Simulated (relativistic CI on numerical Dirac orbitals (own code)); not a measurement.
**No⁵⁷⁺: q coefficients and field-shift factors**

Calculated at this level of theory: Dirac-Coulomb-Breit CI, orbitals from a KLI potential per configuration, derivatives by finite differences, unscaled Slater integrals, QED left out (own radial code, finite nucleus).

Configurations in the expansion (outside the closed core [Ar] 3d10): 4s2.4p6.4d9, 4s2.4p6.4d8.4f, 4s2.4p5.4d10, 4s2.4p5.4d9.4f, 4s.4p6.4d10, 4s.4p6.4d9.4f, 4s2.4p6.4d8.5s, 4s2.4p4.4d10.4f. Levels of other configurations are missing.

With x = (α/α₀)² − 1 an excitation energy changes as ω = ω₀ + qx; K = 2q/ω₀ is the relative enhancement. Terms are leading LS components, so labels can repeat. The field-shift factor is F = δν/δ⟨r²⟩ for the transition from the lowest level.

Lowest level 4s2.4p6.4d9 2D_5/2.

```tsv
Level	ω₀ (cm⁻¹)	q (cm⁻¹)	K	F (GHz/fm²)
4s2.4p6.4d9 2D_3/2	756732	787900	2.08	109
4s2.4p6.4d8.4f 2F°_5/2	2636209	23110	0.0175	210
4s2.4p6.4d8.4f 4P°_3/2	2656473	33310	0.0251	211
4s2.4p6.4d8.4f 4F°_7/2	2664328	30920	0.0232	213
4s2.4p6.4d8.4f 2I°_13/2	2689606	14550	0.0108	213
4s2.4p6.4d8.4f 4G°_9/2	2703288	23090	0.0171	214
4s2.4p6.4d8.4f 2F°_5/2	2706192	33060	0.0244	212
4s2.4p6.4d8.4f 4H°_11/2	2721629	21490	0.0158	213
4s2.4p6.4d8.4f 2G°_7/2	2747767	27550	0.0201	210
4s2.4p6.4d8.4f 2D°_3/2	2755081	28320	0.0206	214
4s2.4p6.4d8.4f 2H°_9/2	2779853	23870	0.0172	214
4s2.4p6.4d8.4f 2P°_1/2	2786834	22890	0.0164	214
4s2.4p6.4d8.4f 2F°_5/2	2868471	35540	0.0248	219
```

At this charge energies of transitions that change n are usually good to better than 1 %, and those within a shell (Δn = 0) to a few per cent.
